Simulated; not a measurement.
Reaction (formal exchange of groups at the Si–Si bond): `C[SiH](N)[SiH2]O` + `NC[SiH3]` → `NC([SiH3])[SiH2]O` + `C[SiH2]N`

Calculated with an electronic-structure code (gas phase, PBE0-D4/def2-TZVP geometries, no zero-point term in ΔE). CBS: MP2 limit from def2 TZ/QZ plus the TZ coupled-cluster correction, frozen cores. DFT in def2-TZVPP. B3LYP here is the variant with VWN-RPA as its local correlation; programs differ in this. Each species was taken in one conformer, which may not be the lowest.

`C[SiH](N)[SiH2]O`:

```xyz
14

C     1.570    0.354   -1.075
Si    0.573    0.176    0.496
N    -0.530    1.530    0.555
Si   -0.951   -1.611    0.391
O    -2.263   -0.932   -0.363
H     2.260   -0.486   -1.185
H     0.918    0.373   -1.951
H     2.162    1.273   -1.065
H     1.516    0.106    1.657
H    -1.060    1.675    1.403
H    -0.198    2.421    0.215
H    -1.334   -2.141    1.733
H    -0.471   -2.769   -0.412
H    -2.191    0.030   -0.399
```

`NC[SiH3]`:

Z-matrix (Å, degrees):
```
C
Si 1 1.883
N 1 1.458 2 110.1
H 1 1.102 2 109.4 3 -127.3
H 1 1.095 2 107.0 3 118.1
H 2 1.489 1 110.0 3 174.3
H 2 1.490 1 109.4 3 55.2
H 2 1.485 1 111.0 3 -64.6
H 3 1.012 1 111.3 2 178.1
H 3 1.012 1 110.9 2 -62.8
```

`NC([SiH3])[SiH2]O`:

Z-matrix (Å, degrees):
```
C
Si 1 1.881
Si 1 1.873 2 113.8
N 1 1.474 2 109.4 3 -127.4
H 1 1.099 2 104.7 3 116.7
H 2 1.489 1 109.0 3 73.2
H 2 1.485 1 111.2 3 -167.0
H 2 1.489 1 110.0 3 -45.7
O 3 1.654 1 104.8 2 -173.8
H 3 1.491 1 112.3 2 65.5
H 3 1.493 1 110.4 2 -55.6
H 4 1.014 1 110.2 2 175.5
H 4 1.014 1 110.6 2 57.9
H 9 0.957 3 118.2 1 166.4
```

`C[SiH2]N`:

Z-matrix (Å, degrees):
```
C
Si 1 1.871
H 1 1.093 2 111.2
H 1 1.094 2 110.5 3 119.8
H 1 1.093 2 111.2 3 -120.4
N 2 1.720 1 116.4 3 60.2
H 2 1.489 1 108.4 3 -179.4
H 2 1.489 1 108.4 3 -60.3
H 6 1.007 2 120.7 1 73.7
H 6 1.007 2 120.7 1 -73.5
```

(1) Is it downhill or uphill in electronic energy at CCSD(T)/CBS, and by how much? (Best estimate.)

(2) What do these levels give: r2SCAN-D4, ωB97X-V, ωB97M-V, PBE, B3LYP, HF/def2-TZVPP, CCSD/def2-TZVPP, CCSD(T)/def2-TZVPP, HF/def2-QZVPP, SCS-MP2/def2-QZVPP, HF/CBS(def2), MP2/CBS(def2)? (An estimate is asked.)

Largest T1 diagnostic among the species: 0.011.

Results:

(1) The calculation gave: Downhill: ΔE = -13.4 kJ/mol.

(2) The calculation gave: r2SCAN-D4 -8.7, ωB97X-V -9.8, ωB97M-V -16.2, PBE 1.7, B3LYP -7.7, HF/def2-TZVPP -17.5, CCSD/def2-TZVPP -13.6, CCSD(T)/def2-TZVPP -13.1, HF/def2-QZVPP -18.4, SCS-MP2/def2-QZVPP -19.0, HF/CBS(def2) -18.5, MP2/CBS(def2) -19.5 kJ/mol.

From PBE to PBE0 (25 % exact exchange), in def2-TZVPP and without D4, ΔE moves by −4.0 kJ/mol.

Wall times of runs on species here (10 to 14 atoms): PBE0-D4/def2-TZVPP single point (4 runs), 1.9 to 4.9 s each; B97M-V/def2-TZVPP single point (3 runs), 6 to 10 s each; wB97X-V/def2-TZVPP single point (4 runs), 6.5 to 12 s each; MP2/def2-QZVPP single point (4 runs), 14 to 43 s each; PBE0-D4/def2-TZVP relaxation (4 runs), 18 to 41 s each; CCSD(T)/def2-TZVPP single point (4 runs), 38 s to 18 min each. They ran on 2 to 4 threads of Arm Neoverse V2 or Intel Xeon Platinum 8488C (where recorded). Some hosts were shared with other jobs. The program was a development build.
